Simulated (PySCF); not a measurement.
C6H13, charge +1, singlet, at a GFN2-xTB geometry (a state made from the parent by changing its charge); HF/6-31G in PySCF.

This input is right and runs as meant.

Input for PySCF:
```python
from pyscf import gto, scf

mol = gto.Mole()
mol.atom = '''
    C     2.295430   -0.421886    0.880919
    C     1.546876   -0.126130   -0.307409
    C     0.441087    0.756802   -0.378294
    C    -0.901946   -0.144096   -0.448338
    C    -2.035779    0.789880   -0.828142
    C    -1.144128   -0.808565    0.891168
    H     1.899504    0.041530    1.781743
    H     2.450162   -1.498402    1.008494
    H     3.321290   -0.057493    0.717056
    H     1.815897   -0.670914   -1.208841
    H     0.342936    1.419340    0.479996
    H     0.415968    1.302532   -1.322352
    H    -0.760644   -0.893413   -1.229772
    H    -2.955800    0.209293   -0.875091
    H    -2.170598    1.574224   -0.088009
    H    -1.882519    1.245159   -1.802596
    H    -1.219364   -0.075096    1.690328
    H    -2.092669   -1.340838    0.847397
    H    -0.373399   -1.531944    1.142214
'''
mol.basis = '6-31g'
mol.charge = 1
mol.spin = 0
mol.verbose = 4
mol.build()

mf = scf.RHF(mol)
mf.kernel()
```

It converges to -234.39801 Eh.

Edit:
```diff
 mol.charge = 1
-mol.spin = 0
+mol.spin = 2
 mol.build()
-mf = scf.RHF(mol)
+mf = scf.UHF(mol)
 mf.kernel()
```

Problem. What does the program do after this edit?

Solution. The spin was typed as 2, another state of the same parity. The run ends without an error, but with the wrong result: -234.25792 Eh against -234.39801 Eh for the correct input (87.9 kcal/mol). Signs: electrons (alpha, beta) 25, 23 in place of 24, 24; <S^2> 2.02 in place of 0.00.

Edit:
```diff
 mol.charge = 1
-mol.spin = 0
+mol.spin = 1
 mol.build()
```

Problem. What does the program do after this edit?

Solution. spin was given the multiplicity 2S+1, but PySCF reads 2S. The program stops before any SCF cycle: `RuntimeError: Electron number 48 and spin 1 are not consistent`.

Edit:
```diff
 '''
-mol.basis = '6-31g'
+mol.basis = '6-3g1'
 mol.charge = 1
```

Problem. What does the program do after this edit?

Solution. The basis name is misspelt as 6-3g1. The program stops before any SCF cycle: `pyscf.lib.exceptions.BasisNotFoundError: 6-3g1`.

Edit:
```diff
 mol.basis = '6-31g'
-mol.charge = 1
 mol.spin = 0
```

Problem. Predict the outcome of the edited job.

Solution. The charge was left out. The program stops before any SCF cycle: `RuntimeError: Electron number 49 and spin 0 are not consistent`.
